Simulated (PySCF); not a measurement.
## Radial density of Rn (radon, neutral)

r2SCANh, [Xe] 4f14 5d10 6s2 6p5 7s1, high-spin 3P determinant (an excited configuration). Computed with PySCF 2.14 in aug-cc-pwCVTZ-DK3 with one added diffuse shell each of s, d, f type (12s10p9d6f1g, 138 functions), with the spin-free X2C one-electron Hamiltonian (Gaussian nucleus).

| r (bohr) | 4πr²ρ (e/bohr) | 4πr²(ρα − ρβ) |
| --- | --- | --- |
| 0.0135 | 115.4 | 0.0054 |
| 0.0227 | 110.6 | 0.0131 |
| 0.0382 | 158.0 | 0.0150 |
| 0.0642 | 143.4 | -0.0025 |
| 0.108 | 146.5 | 0.0260 |
| 0.182 | 115.2 | -0.0010 |
| 0.306 | 107.0 | 0.0541 |
| 0.514 | 52.11 | 0.0448 |
| 0.865 | 27.60 | 0.0368 |
| 1.45 | 8.946 | 0.3370 |
| 2.45 | 3.214 | 0.4941 |
| 4.12 | 0.5162 | 0.2584 |
| 6.92 | 0.1381 | 0.1357 |
| 11.6 | 0.005823 | 0.0058 |

Densities and radii are taken from the X2C orbitals without a picture-change correction, which distorts them close to the nucleus.

Spin-orbit coupling, absent here, splits the open shell strongly. The outer electron is Rydberg-like, and this basis confines it to a smaller radius and binds it less than a complete one would.

(1) Where is the radial spin density 4πr²(ρα − ρβ) most negative, and why is it negative at all?

Results:

(1) Around r = 0.0642 bohr, down to -0.0025 e/bohr: exchange with the open shell polarises the paired shells in an unrestricted calculation.
